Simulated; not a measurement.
Gas-phase electronic energies from the program, PBE0-D4/def2-TZVP geometries. CBS: MP2 limit from def2 TZ/QZ plus the TZ coupled-cluster correction, frozen cores. Functionals use def2-TZVPP. B3LYP here is the variant with VWN-RPA as its local correlation; programs differ in this. def2 core potentials past Kr. For Sn outer-core shells are correlated without core-valence functions, which leaves a few kJ/mol of doubt a bond. One conformer a species, not always the lowest.

Reaction (substitution at a C–Sn bond): `[CH3][Sn]([CH3])([OH])[OH]` + `[NH2][Al]([OH])[OH]` → `C[NH][Al]([OH])[OH]` + `[CH3][SnH]([OH])[OH]`

`[CH3][Sn]([CH3])([OH])[OH]`:

```xyz
13

C     1.622    0.853   -0.811
Sn   -0.208    0.169    0.020
C    -0.416   -1.834    0.694
O    -0.721    1.227    1.604
O    -1.524    0.597   -1.386
H     1.963    0.163   -1.583
H     1.459    1.833   -1.260
H     2.382    0.929   -0.034
H    -0.433   -2.516   -0.156
H    -1.349   -1.922    1.250
H     0.414   -2.096    1.351
H    -0.758    2.172    1.438
H    -2.431    0.423   -1.127
```

`[NH2][Al]([OH])[OH]`:

```xyz
8

N     1.088   -0.495   -0.845
Al   -0.263    0.019    0.159
O    -0.353    1.541    0.900
O    -1.532   -1.076    0.387
H     1.903    0.052   -1.063
H     1.141   -1.398   -1.285
H     0.312    2.222    0.828
H    -2.296   -0.865    0.919
```

`C[NH][Al]([OH])[OH]`:

```xyz
11

C    -1.374    0.566   -1.002
N    -0.143   -0.173   -0.800
Al    0.791   -0.288    0.688
O     2.226   -1.179    0.835
O     0.201    0.546    2.038
H    -2.207   -0.085   -1.293
H    -1.273    1.343   -1.769
H    -1.661    1.063   -0.074
H     0.158   -0.648   -1.637
H     2.634   -1.679    0.132
H     0.648    0.534    2.881
```

`[CH3][SnH]([OH])[OH]`:

Z-matrix (Å, degrees):
```
C
Sn 1 2.120
H 1 1.090 2 110.0
H 1 1.090 2 108.6 3 -119.3
H 1 1.090 2 110.0 3 120.7
O 2 1.968 1 111.9 3 -168.9
O 2 1.967 1 103.5 3 76.5
H 2 1.704 1 120.0 3 -48.1
H 6 0.960 2 113.1 1 -57.3
H 7 0.960 2 113.6 1 -179.6
```

```csv
level,ΔE (kJ/mol),difference from CCSD(T)/CBS
PBE-D4,76.6,-10.3
r2SCAN-D4,80.4,-6.5
PBE0-D4,77.0,-9.9
B3LYP-D4,76.6,-10.3
ωB97X-V,75.6,-11.3
ωB97M-V,79.8,-7.1
B2PLYP,80.2,-6.7
PBE,75.8,-11.1
r2SCAN,80.1,-6.8
PBE0,76.2,-10.7
B3LYP,75.4,-11.5
HF/def2-TZVPP,70.0,-16.9
MP2/def2-TZVPP,89.6,2.7
SCS-MP2/def2-TZVPP,82.9,-4.0
CCSD/def2-TZVPP,81.0,-5.9
CCSD(T)/def2-TZVPP,82.5,-4.4
HF/def2-QZVPP,70.0,-16.9
MP2/def2-QZVPP,92.1,5.2
SCS-MP2/def2-QZVPP,85.4,-1.5
HF/CBS(def2),70.0,-16.9
MP2/CBS(def2),94.0,7.1
CCSD/CBS(def2),85.4,-1.5
CCSD(T)/CBS,86.9,0
```

Largest T1 diagnostic among the species: 0.013.

In def2-TZVPP, CCSD(T) changes the Hartree–Fock value by +12.5 kJ/mol (the triples alone add +1.5 kJ/mol) and MP2 changes it by +19.6 kJ/mol.

CCSD(T)/CBS has its own doubt, a few kJ/mol and more with outer-core shells, so smaller differences from it don't rank the levels.

Wall-clock times of runs on species here (8 to 13 atoms): PBE-D4/def2-TZVPP single point (4 runs), 1.8 to 3.7 s each on 2 to 4 threads; B3LYP-D4/def2-TZVPP single point (4 runs), 3.1 to 7.5 s each on 2 to 4 threads; B97M-V/def2-TZVPP single point (3 runs), 7 to 14 s each on 2 to 4 threads; wB97M-V/def2-TZVPP single point (4 runs), 8 to 19 s each on 2 to 4 threads; PBE0-D4/def2-TZVP relaxation (4 runs), 27 s to 2.2 min each on 2 to 4 threads; CCSD(T)/def2-TZVPP single point (4 runs), 13 s to 11 min each on 2 to 4 threads, plus one NVIDIA H100 GPU for one of the runs. They ran on various AMD EPYC and Arm Neoverse processors (where recorded). Some hosts and some GPUs were shared, and the program was a development build.
